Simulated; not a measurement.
A set of 12 reactions (redistribution), with CCSD(T)/CBS values in kJ/mol:

```csv
reaction,ΔE
`NC[SiH2]O` + `F[SiH2][NH][AlH2]` → `NC[SiH2][NH][AlH2]` + `O[SiH2]F`,5.7
`[SiH3]C[SiH]1CO1` + `[SiH3]C[SiH2]Cl` → `Cl[SiH2][SiH]1CO1` + `[SiH3]CC[SiH3]`,87.7
`Cl[SiH2][SiH2][GeH3]` + `[F][GeH2][SiH2][SiH3]` → `[SiH3][SiH2][SiH2][SiH2][GeH3]` + `[F][GeH2][Cl]`,16.7
`ClB1[SiH2]C1Br` + `CO[SiH]([SiH3])Cl` → `BrC1B[SiH2]1` + `CO[Si]([SiH3])(Cl)Cl`,-33.5
`Cl[SiH2][SiH2][GeH3]` + `C[SiH](F)N[SiH3]` → `C[SiH](F)[GeH3]` + `[SiH3]N[SiH2][SiH2]Cl`,48.1
`C[C](F)(Cl)[SnH3]` + `[GeH3][Br]` → `[Br][SnH3]` + `C[C](F)(Cl)[GeH3]`,-35.2
`Cl[SiH2][SiH2][GeH3]` + `C[O][SnH3]` → `CO[SiH2][SiH2]Cl` + `[GeH3][SnH3]`,-89.2
`C[S][SnH2][S]C` + `CO[SiH2][SiH2]N` → `C[O][SnH2][S]C` + `CS[SiH2][SiH2]N`,61.8
`O[SiH](O)O[SiH](F)F` + `Cl[SiH2][S][GeH3]` → `F[SiH](F)S[SiH2]Cl` + `O[SiH](O)[O][GeH3]`,88.1
`[CH3][Al]([SiH3])[O][SiH3]` + `N[Si](O)([SiH3])[SiH3]` → `[CH3][Al]([SiH3])[SiH3]` + `N[Si](O)([SiH3])O[SiH3]`,17.3
`C[S][SnH2][S]C` + `[SiH3]BCl` → `C[S][SnH3]` + `CS[SiH2]BCl`,11.3
`[NH2][GeH2][Cl]` + `[SiH3]C[SiH2]Br` → `[Cl][GeH2][SiH2]Br` + `NC[SiH3]`,113.2
```

Gas-phase electronic energies from the program, PBE0-D4/def2-TZVP geometries. CBS: MP2 limit from def2 TZ/QZ plus the TZ coupled-cluster correction, frozen cores. This one scheme is used for every species. Functionals use def2-TZVPP. B3LYP here is the variant with VWN-RPA as its local correlation; programs differ in this. Elements past krypton have def2 core potentials. For Br, Ge, Sn outer-core shells are correlated without core-valence functions, which leaves a few kJ/mol of doubt a bond. Scalar relativity is left out up to krypton. One conformer a species, not always the lowest.

Task: Give the mean, mean absolute and largest difference (level minus CCSD(T)/CBS, kJ/mol) for: r2SCAN-D4, PBE0-D4, ωB97X-V, ωB97M-V, B2PLYP, PBE, r2SCAN, PBE0, B3LYP, SCS-MP2/def2-TZVPP, CCSD(T)/def2-TZVPP, HF/def2-QZVPP, MP2/def2-QZVPP, SCS-MP2/def2-QZVPP. (Best estimate.)

Result: The calculation gave: 
```csv
level,mean,mean absolute,largest
r2SCAN-D4,-0.6,2.6,-6.1
PBE0-D4,-2.4,4.4,-12.2
ωB97X-V,-1.4,3.3,-7.4
ωB97M-V,-0.3,2.9,-7.6
B2PLYP,0.4,2.7,-5.7
PBE,-2.6,7.0,-17.7
r2SCAN,-0.4,2.6,-6.3
PBE0,-1.9,4.0,-12.1
B3LYP,-0.5,4.9,-9.9
SCS-MP2/def2-TZVPP,1.4,3.3,7.7
CCSD(T)/def2-TZVPP,0.2,2.5,6.7
HF/def2-QZVPP,0.5,6.6,-20.4
MP2/def2-QZVPP,1.9,3.0,10.9
SCS-MP2/def2-QZVPP,1.3,2.6,7.6
```

The largest T1 diagnostic in the set is 0.014, for `Cl[SiH2][SiH]1CO1` (customary mark 0.02).

CCSD(T)/CBS is a level of theory with its own doubt, and the functionals carry their triple-zeta basis error, so these figures describe this set and don't rank the functionals.

Wall-clock times of runs on species here (5 to 17 atoms): PBE0-D4/def2-TZVPP single point (45 runs), 0.85 to 19 s each on 2 to 4 threads, plus one NVIDIA H100 GPU for 8 of the runs; wB97X-V/def2-TZVPP single point (45 runs), 2.5 to 40 s each on 2 to 4 threads, plus one NVIDIA H100 GPU for 8 of the runs; PBE0-D4/def2-TZVP relaxation (45 runs), 4.6 s to 3.7 min each on 2 to 4 threads, plus one NVIDIA H100 GPU for 12 of the runs; CCSD(T)/def2-QZVPP single point (2 runs), 5.5 s to 4 min each on one NVIDIA H100 GPU, with 2 threads. They ran on various AMD EPYC, Arm Neoverse and Intel Xeon processors (where recorded). Some hosts and some GPUs were shared, so the times are rough. The program was a development build.
